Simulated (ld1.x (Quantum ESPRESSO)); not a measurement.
Scattering properties, PAW potential for Ni

```json
{
  "Element": "Ni",
  "Generator": "ld1.x (Quantum ESPRESSO) 7.5",
  "Type": "PAW",
  "Functional": "Wu–Cohen",
  "Relativity": "scalar-relativistic",
  "Frozen core": "[Ne]",
  "Valence charge": "18",
  "Reference configuration": "3s2 3p6 3d8 4s1.5 4p0.5",
  "Partial waves": "3s (bound): rcut 1.05, rcutus 1.30 bohr; 4s (bound): rcut 1.05, rcutus 1.30 bohr; 3p (bound): rcut 1.10, rcutus 1.25 bohr; 4p (bound): rcut 1.10, rcutus 1.25 bohr; 3d (bound): rcut 0.75, rcutus 0.90 bohr; 3d channel at 0.1 Ry: rcut 0.75, rcutus 0.90 bohr",
  "Local potential": "all-electron potential smoothed inside 1.15 bohr (lloc = -2)",
  "Core correction": "Bessel-smoothed model core inside 0.90 bohr",
  "Augmentation charge": "PSQ, inside the norm-conserving radii"
}
```

The phase is arctan(r·u′/u) with u = r·R(r), unwrapped; energies in Ry, scanned from -10 to 5 Ry. A pole is an energy at which the radial function vanishes at the test radius. The pseudo phase is shifted by a multiple of π to meet the all-electron one at the reference energy, and phase errors are pseudo minus all-electron; the curves can meet again beyond the range given. Levels narrower than the energy grid can be missing from the lists of poles.

```
channel  radius (bohr)  reference energy (Ry)  poles, all-electron  poles, pseudo  unbroken range about the reference energy with phases within 0.05 rad  phase error 1 Ry above the reference energy (rad)
      s           1.40                  -0.47                -7.54          -7.54                                                        the whole range                                             -0.000
      p           1.40                  -0.12                -4.41          -4.41                                                        the whole range                                             -0.000
      d           1.40                  -0.73                 0.65           0.65                                                        the whole range                                             -0.000
```

Phases in the s channel:

```json
{"E (Ry)": "-10.00", "all-electron": "1.132", "pseudo": "1.131"}
{"E (Ry)": "-9.52", "all-electron": "0.998", "pseudo": "0.997"}
{"E (Ry)": "-9.04", "all-electron": "0.588", "pseudo": "0.586"}
{"E (Ry)": "-8.56", "all-electron": "-0.761", "pseudo": "-0.761"}
{"E (Ry)": "-8.08", "all-electron": "-1.383", "pseudo": "-1.383"}
{"E (Ry)": "-7.60", "all-electron": "-1.558", "pseudo": "-1.558"}
{"E (Ry)": "-7.12", "all-electron": "-1.638", "pseudo": "-1.639"}
{"E (Ry)": "-6.64", "all-electron": "-1.686", "pseudo": "-1.687"}
{"E (Ry)": "-6.16", "all-electron": "-1.720", "pseudo": "-1.720"}
{"E (Ry)": "-5.68", "all-electron": "-1.747", "pseudo": "-1.747"}
{"E (Ry)": "-5.20", "all-electron": "-1.769", "pseudo": "-1.770"}
{"E (Ry)": "-4.72", "all-electron": "-1.790", "pseudo": "-1.790"}
{"E (Ry)": "-4.24", "all-electron": "-1.810", "pseudo": "-1.810"}
{"E (Ry)": "-3.76", "all-electron": "-1.829", "pseudo": "-1.829"}
{"E (Ry)": "-3.28", "all-electron": "-1.849", "pseudo": "-1.849"}
{"E (Ry)": "-2.80", "all-electron": "-1.871", "pseudo": "-1.871"}
{"E (Ry)": "-2.32", "all-electron": "-1.893", "pseudo": "-1.894"}
{"E (Ry)": "-1.84", "all-electron": "-1.919", "pseudo": "-1.919"}
{"E (Ry)": "-1.36", "all-electron": "-1.948", "pseudo": "-1.948"}
{"E (Ry)": "-0.88", "all-electron": "-1.980", "pseudo": "-1.980"}
{"E (Ry)": "-0.40", "all-electron": "-2.019", "pseudo": "-2.019"}
{"E (Ry)": "0.08", "all-electron": "-2.065", "pseudo": "-2.065"}
{"E (Ry)": "0.56", "all-electron": "-2.122", "pseudo": "-2.122"}
{"E (Ry)": "1.04", "all-electron": "-2.192", "pseudo": "-2.193"}
{"E (Ry)": "1.52", "all-electron": "-2.283", "pseudo": "-2.284"}
{"E (Ry)": "2.00", "all-electron": "-2.401", "pseudo": "-2.403"}
{"E (Ry)": "2.48", "all-electron": "-2.557", "pseudo": "-2.562"}
{"E (Ry)": "2.96", "all-electron": "-2.762", "pseudo": "-2.771"}
{"E (Ry)": "3.44", "all-electron": "-3.018", "pseudo": "-3.033"}
{"E (Ry)": "3.92", "all-electron": "-3.304", "pseudo": "-3.325"}
{"E (Ry)": "4.40", "all-electron": "-3.580", "pseudo": "-3.603"}
{"E (Ry)": "4.88", "all-electron": "-3.811", "pseudo": "-3.834"}
```

Time and hardware: the run behind this needed 1.1 s of wall time on one thread (processor not recorded).
